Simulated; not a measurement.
Input:

Input:
```yaml
crystal:
  periodic: [false, false, false]
  atoms:
    - {symbol: Sc, position_ang: [0.02475650, 0.00735441, -0.01054380]}
    - {symbol: I, position_ang: [-0.19561666, 2.14315632, -1.75675948]}
    - {symbol: I, position_ang: [0.24586645, -2.12784755, 1.73618775]}
basis:
  gaussian:
    orbitals: def2-TZVP
hamiltonian:
  xc: b3lyp
  dispersion: d3bj
total_charge: 1
relax: {f_tol: 0.002, max_steps: 150}
```

Task: Which total energy does the run end on?

Result: -1356.19706 Eh (B3LYP-D3(BJ)/def2-TZVP). The basis has 145 functions. The run takes about 90 core-seconds (a rough figure).

The spin state was set by rule; other spins were not relaxed.
